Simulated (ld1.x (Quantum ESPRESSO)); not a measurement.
Logarithmic derivatives: phosphorus, PAW

phosphorus, PAW, made with ld1.x (Quantum ESPRESSO) 7.5 (PBE, scalar-relativistic). Core [Ne], reference 3s2 3p1 (charge +2). Waves: 3s (bound): rcut 1.40, rcutus 1.75 bohr; 3s channel at 1.8 Ry: rcut 1.40, rcutus 1.75 bohr; 3p (bound): rcut 1.25, rcutus 1.45 bohr; 3p channel at -1.45 Ry: rcut 1.25, rcutus 1.45 bohr; 3d channel at 0.25 Ry: rcut 1.15, rcutus 1.60 bohr; 3d channel at 1.55 Ry: rcut 1.15, rcutus 1.60 bohr. Local part: all-electron potential smoothed inside 1.90 bohr (lloc = -1). Core correction: Bessel-smoothed model core inside 0.70 bohr. Augmentation charge: PSQ, inside the norm-conserving radii.

The phase is arctan(r·u′/u) with u = r·R(r), unwrapped; energies in Ry, scanned from -4 to 5 Ry. A pole is an energy at which the radial function vanishes at the test radius. The pseudo phase is shifted by a multiple of π to meet the all-electron one at the reference energy, and phase errors are pseudo minus all-electron; the curves can meet again beyond the range given. Levels narrower than the energy grid can be missing from the lists of poles.

Question: For each channel, where are the poles, and over which energies does the pseudopotential scatter like the atom?

Answer:

| channel | radius (bohr) | reference energy (Ry) | poles, all-electron | poles, pseudo | unbroken range about the reference energy with phases within 0.05 rad | phase error 1 Ry above the reference energy (rad) |
| --- | --- | --- | --- | --- | --- | --- |
| s | 2.06 | -2.50 | -0.69 | -0.69 | the whole range | -0.000 |
| p | 2.06 | -1.78 | 0.37 | 0.36 | below 3.0 | -0.000 |
| d | 2.06 | 0.25 | 1.40 | 1.40 | the whole range | +0.000 |

Phases in the d channel:

```json
{"E (Ry)": "-4.00", "all-electron": "1.272", "pseudo": "1.272"}
{"E (Ry)": "-3.52", "all-electron": "1.242", "pseudo": "1.242"}
{"E (Ry)": "-3.04", "all-electron": "1.200", "pseudo": "1.200"}
{"E (Ry)": "-2.56", "all-electron": "1.139", "pseudo": "1.139"}
{"E (Ry)": "-2.08", "all-electron": "1.042", "pseudo": "1.042"}
{"E (Ry)": "-1.60", "all-electron": "0.861", "pseudo": "0.861"}
{"E (Ry)": "-1.12", "all-electron": "0.455", "pseudo": "0.455"}
{"E (Ry)": "-0.64", "all-electron": "-0.383", "pseudo": "-0.383"}
{"E (Ry)": "-0.16", "all-electron": "-1.040", "pseudo": "-1.040"}
{"E (Ry)": "0.32", "all-electron": "-1.322", "pseudo": "-1.322"}
{"E (Ry)": "0.80", "all-electron": "-1.464", "pseudo": "-1.464"}
{"E (Ry)": "1.28", "all-electron": "-1.553", "pseudo": "-1.553"}
{"E (Ry)": "1.76", "all-electron": "-1.619", "pseudo": "-1.619"}
{"E (Ry)": "2.24", "all-electron": "-1.677", "pseudo": "-1.677"}
{"E (Ry)": "2.72", "all-electron": "-1.736", "pseudo": "-1.736"}
{"E (Ry)": "3.20", "all-electron": "-1.805", "pseudo": "-1.805"}
{"E (Ry)": "3.68", "all-electron": "-1.899", "pseudo": "-1.898"}
{"E (Ry)": "4.16", "all-electron": "-2.051", "pseudo": "-2.048"}
{"E (Ry)": "4.64", "all-electron": "-2.357", "pseudo": "-2.345"}
```

Timing: the run behind this took 1.2 s on one thread (processor not recorded).
